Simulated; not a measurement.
```yaml
crystal:
  periodic: [false, false, false]
  atoms:
    - {symbol: F, position_ang: [0.218246, -1.704600, 0.722758]}
    - {symbol: C, position_ang: [0.175769, -0.216823, 0.955313]}
    - {symbol: C, position_ang: [-1.150748, 0.030298, 0.193127]}
    - {symbol: C, position_ang: [-0.858904, -0.023515, -1.126728]}
    - {symbol: O, position_ang: [0.515490, 0.169646, -1.238002]}
    - {symbol: C, position_ang: [1.344042, 0.014526, -0.339426]}
    - {symbol: F, position_ang: [1.639704, 1.704963, 0.164816]}
    - {symbol: H, position_ang: [0.518872, -0.102107, 2.216595]}
    - {symbol: H, position_ang: [-1.280219, 0.814703, 0.690986]}
    - {symbol: H, position_ang: [-1.970999, -0.716357, 0.656645]}
    - {symbol: H, position_ang: [-1.156466, 0.663088, -1.875615]}
    - {symbol: H, position_ang: [-0.960795, -1.028014, -1.466524]}
    - {symbol: H, position_ang: [2.323788, -0.255916, -0.022522]}
basis:
  gaussian: {orbitals: def2-TZVP, final_grid: {core_spheres: 1, valence_spheres: 1, degree: 1}}
magnetization: {spin_polarized: true, initial_magnetization: 2}
hamiltonian: {xc: {name: r2SCAN}}
output: {forces: true}
```

```sh
$ dft run in.yaml --threads 4 --pin off --events-out ev --progress --plain --max-ram 11315MiB
```

Output, abridged:

```
Functional definition: r2SCAN
1447 factors; their error is unknown
mean field evaluation 1: about -11704.1020 eV, gradient 5.1e1 eV
mean field evaluation 2: about -11672.5320 eV, gradient 9.5e1 eV
mean field evaluation 4: about -11712.5619 eV, gradient 2.4e1 eV
mean field evaluation 8: about -11714.9890 eV, gradient 9.3e-1 eV
mean field evaluation 160: about -12091.6370 eV, gradient 2.3e-5 eV
a density is far from that of the atoms, so the factors are made again for it
2523 factors; integrals over basis functions are off by at most 2.9e-4 eV
mean field -12092.19080371 eV, -444.3798156551 hartree, gradient 2.1e-5 eV, S^2 12.775686; 7 other end points of the search recorded, 0 dependent functions left out
reference -12092.19085493 eV, -444.3798175371 hartree; 29, 27 occupied and 224, 226 virtual orbitals, 2523 factors
Total energy: -12092.19085493 eV, -444.3798175371 hartree
Atom 0 at     0.218246    -1.704600     0.722758 Å, force   -32.889534   157.889282   -62.739329 eV/Å
Atom 1 at     0.175769    -0.216823     0.955313 Å, force    49.451154   -95.926350    64.888576 eV/Å
Atom 2 at    -1.150748     0.030298     0.193127 Å, force    10.848331   -65.761517   -57.720970 eV/Å
Atom 3 at    -0.858904    -0.023515    -1.126728 Å, force    47.313100    16.384068    57.012587 eV/Å
Atom 4 at     0.515490     0.169646    -1.238002 Å, force    82.465531    30.757775    62.475820 eV/Å
Atom 5 at     1.344042     0.014526    -0.339426 Å, force  -162.771596   -34.647019    -5.662653 eV/Å
Atom 6 at     1.639704     1.704963     0.164816 Å, force    -6.248240   -15.556897   -51.031895 eV/Å
Atom 7 at     0.518872    -0.102107     2.216595 Å, force    -4.856895     3.799191    -3.852378 eV/Å
Atom 8 at    -1.280219     0.814703     0.690986 Å, force    15.097300    19.233217   -13.433669 eV/Å
Atom 9 at    -1.970999    -0.716357     0.656645 Å, force    -4.416085   -14.647557     4.548023 eV/Å
Atom 10 at    -1.156466     0.663088    -1.875615 Å, force   -13.329074     4.629706    -4.836771 eV/Å
Atom 11 at    -0.960795    -1.028014    -1.466524 Å, force     3.730668   -10.740367    15.722951 eV/Å
Atom 12 at     2.323788    -0.255916    -0.022522 Å, force    15.605340     4.586468    -5.370291 eV/Å
Dipole moment:     0.721024    -0.304250     1.484926 e Å
```

(1) Something in this input is off. What?

Results:

(1) The integration grid is far too coarse. The calculation finished and met its thresholds. The result belongs to that input, not to the molecule as meant.
